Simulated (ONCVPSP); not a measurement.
# Ti ONCV: all-electron and pseudo phase curves

* Element: Ti
* Generator: ONCVPSP 4.0.1
* Type: optimised norm-conserving Vanderbilt (ONCV)
* Functional: PBE
* Relativity: scalar-relativistic
* Frozen core: [Ar]
* Valence charge: 4
* Reference configuration: 3d2 4s1 (charge +1)
* Partial waves: 4s: rc 2.50 bohr, ncon 4, nbas 9, qcut 3.1 1/bohr, 2 projectors, debl 1.2 Ha; p scattering state at 0.28 Ha: rc 2.10 bohr, ncon 5, nbas 9, qcut 4 1/bohr, 2 projectors, debl 0.3 Ha; 3d: rc 2.15 bohr, ncon 4, nbas 9, qcut 7.6 1/bohr, 1 projector; f scattering state at 0.07 Ha: rc 2.05 bohr, ncon 4, nbas 9, qcut 6.3 1/bohr, 2 projectors, debl 1.6 Ha
* Local potential: polynomial inside 1.35 bohr (lpopt 5, dvloc0 0 Ha)
* Core correction: none

The phase is arctan(r·R′/R) of the radial function R(r), unwrapped; energies in Ha, scanned from -2 to 5 Ha. A pole is an energy at which the radial function vanishes at the test radius. The pseudo phase is shifted by a multiple of π to meet the all-electron one at the reference energy, and phase errors are pseudo minus all-electron; the curves can meet again beyond the range given. Levels narrower than the energy grid can be missing from the lists of poles. Where the grid stepped over a known ghost or core level, its pole and its step of π were put in at the level’s energy.

Task: For each channel, where are the poles, and over which energies does the pseudopotential scatter like the atom?

Result:

```
channel  radius (bohr)  reference energy (Ha)  poles, all-electron      poles, pseudo  unbroken range about the reference energy with phases within 0.05 rad  phase error 1 Ha above the reference energy (rad)
      s           2.54                  -0.38                 1.05  -1.39, 1.05, 3.91                                                            -1.3 to 2.2                                             -0.000
      p           2.13                   0.28          -1.57, 2.89        -1.42, 2.95                                                            -1.2 to 4.6                                             +0.001
      d           2.19                  -0.42          -0.14, 3.28        -0.14, 4.38                                                              below 0.4                                             +0.112
      f           2.08                   0.07                 3.04               3.04                                                        the whole range                                             +0.000
```

Note: ghosts flagged at negative energy: s at -37.7 eV, p at -41.5 eV (a further GHOST(-) flag falls on a real empty level of the atom); GHOST(+) flagged for p at 140.4 eV, p at 534.0 eV. A true bound ghost makes a file unfit for plane-wave use.

Phases in the p channel:

```csv
E (Ha),all-electron,pseudo
-1.98,0.638,1.020
-1.62,-1.499,-0.770
-1.26,-1.782,-1.730
-0.90,-1.923,-1.911
-0.54,-2.093,-2.089
-0.18,-2.401,-2.401
0.18,-3.067,-3.067
0.54,-3.855,-3.855
0.90,-4.249,-4.249
1.26,-4.432,-4.432
1.62,-4.535,-4.534
1.98,-4.603,-4.601
2.34,-4.653,-4.649
2.70,-4.693,-4.688
3.06,-4.729,-4.722
3.42,-4.765,-4.755
3.78,-4.803,-4.791
4.14,-4.848,-4.837
4.50,-4.911,-4.923
4.86,-5.012,-5.356
```

Run time: the ONCVPSP run behind this took 3.3 s on one thread (processor not recorded).
